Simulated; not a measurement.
Input (SVWN5/def2-TZVPD):

Input:
```yaml
crystal:
  periodic: [false, false, false]
  atoms:
    - {symbol: Al, position_ang: [-0.00000000, -0.00000000, -1.22411171]}
    - {symbol: Cl, position_ang: [0.00000000, 0.00000000, 0.93608542]}
basis:
  gaussian:
    orbitals: def2-TZVPD
hamiltonian:
  xc: {name: SVWN5}
total_charge: -1
magnetization: {spin_polarized: true, initial_magnetization: 1}
```

Output:

```
Functional definition: SVWN5
integrals: 0.02 GiB planned
544 factors; their error is unknown
mean field: 0.22 GiB planned
mean field evaluation 1: about -19045.7756 eV, gradient 3.4e1 eV
mean field evaluation 2: about -19033.7554 eV, gradient 5.5e1 eV
mean field evaluation 4: about -19052.5175 eV, gradient 6.8e0 eV
mean field evaluation 8: about -19052.8191 eV, gradient 6.8e-1 eV
mean field evaluation 16: about -19052.8233 eV, gradient 1.6e-4 eV
mean field evaluation 32: about -19052.7638 eV, gradient 2.0e0 eV
mean field evaluation 64: about -19052.7310 eV, gradient 2.1e0 eV
mean field -19052.82325136 eV, -700.1783400200 hartree, gradient 2.8e-5 eV, S^2 0.752069; 6 other end points of the search recorded, 0 dependent functions left out
reference -19052.82328041 eV, -700.1783410878 hartree; 16, 15 occupied and 73, 74 virtual orbitals, 544 factors
Total energy: -19052.82328041 eV, -700.1783410878 hartree
```

This state (charge -1, doublet) is run at the relaxed geometry of the species with charge 0 and multiplicity 1.
